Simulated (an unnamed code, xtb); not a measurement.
## Two structures of CH4AlClSi

We compare X, `[SiH2]=[CH][AlH][Cl]`, a singlet, with Y, a singlet given by its coordinates. Both are isolated molecules in the gas phase, relaxed with PBE0-D3(BJ)/def2-SVP; the shapes shown needn't be the lowest conformers.

X (Å):

```yaml
atoms:
  - { symbol: C, position_ang: [-1.6331, -0.4221, -0.2682] }
  - { symbol: Al, position_ang: [-1.1978, 0.2906, -1.9787] }
  - { symbol: Cl, position_ang: [-0.6217, -1.0791, -3.4908] }
  - { symbol: Si, position_ang: [-1.5781, -2.0996, 0.0851] }
  - { symbol: H, position_ang: [-1.9379, 0.2474, 0.5473] }
  - { symbol: H, position_ang: [-1.1836, -3.1160, -0.9225] }
  - { symbol: H, position_ang: [-1.9137, -2.6922, 1.4104] }
  - { symbol: H, position_ang: [-1.2257, 1.8188, -2.3785] }
```

Y (Å):

```tsv
atom	x (Å)	y (Å)	z (Å)
C	0.1853	0.8460	-1.3910
Al	-0.3506	-0.2013	1.9599
Cl	0.1189	-0.3663	4.0120
Si	-0.6844	1.4122	0.2191
H	-0.1600	-0.1239	-1.7747
H	-0.0461	1.6070	-2.1559
H	-2.1393	1.0243	-0.0268
H	1.2790	0.8226	-1.2753
```

Close contacts (Å): C1–Si4 1.92, Al2–Cl3 2.11, Al2–Si4 2.40, C1–H5 1.10, C1–H6 1.10, C1–H8 1.10, Si4–H7 1.53.

Quicker runs give these differences E(Y) − E(X): GFN2-xTB +6.8 kcal/mol; HF/STO-3G −9.7 kcal/mol (at GFN2-xTB geometries); r2SCAN-D4/def2-SVP +4.4 kcal/mol (at GFN2-xTB geometries).

Problem. Estimate E(Y) − E(X) at the level CCSD(T)/def2-SVP + ΔMP2/def2-TZVPP.

Solution. Calculated at CCSD(T)/def2-SVP + ΔMP2/def2-TZVPP: E(Y) − E(X) = +4.4 kcal/mol, so structure X lies lower.

Level by level:

| level | geometry | E(Y) − E(X) (kcal/mol) | departure from the last row (kcal/mol) | job, with rough time for the two |
| --- | --- | --- | --- | --- |
| GFN2-xTB | GFN2-xTB | +6.8 | +2.4 | optimisation |
| HF/STO-3G | GFN2-xTB | −9.7 | −14.2 | single point, 2 s |
| r2SCAN-D4/def2-SVP | GFN2-xTB | +4.4 | −0.1 | single point, 12 s |
| PBE0-D3(BJ)/def2-SVP | PBE0-D3(BJ)/def2-SVP | +0.3 | −4.2 | optimisation, 2.7 min |
| HF/def2-SVP | PBE0-D3(BJ)/def2-SVP | +12.5 | +8.1 | part of the CCSD(T) run |
| MP2/def2-SVP | PBE0-D3(BJ)/def2-SVP | +9.1 | +4.7 | part of the CCSD(T) run |
| CCSD(T)/def2-SVP | PBE0-D3(BJ)/def2-SVP | +4.3 | −0.2 | single point |
| CCSD(T)/def2-SVP + ΔMP2/def2-TZVPP | PBE0-D3(BJ)/def2-SVP | +4.4 |  | single point, 32 s |

HF/STO-3G puts the two in the other order. PBE0-D3(BJ)/def2-SVP finds them nearly level. The largest departure from CCSD(T)/def2-SVP + ΔMP2/def2-TZVPP is that of HF/STO-3G, 14.2 kcal/mol. The last row adds to CCSD(T) the change of the MP2 difference between the two basis sets, here +0.2 kcal/mol.

With harmonic frequencies from PBE0-D3(BJ)/def2-SVP (ideal gas, rigid rotor, one conformer each, 298.15 K, 1 atm): on the last row, ΔE + ΔZPE = +8.1 kcal/mol. A mode under 50 cm⁻¹ makes harmonic enthalpies and free energies unreliable, so none is given.

The correlated steps freeze 16 core orbitals. Run with the unnamed code, xtb 6.7.1; the last row on 1 thread of AMD EPYC (Zen 3) on a shared host.
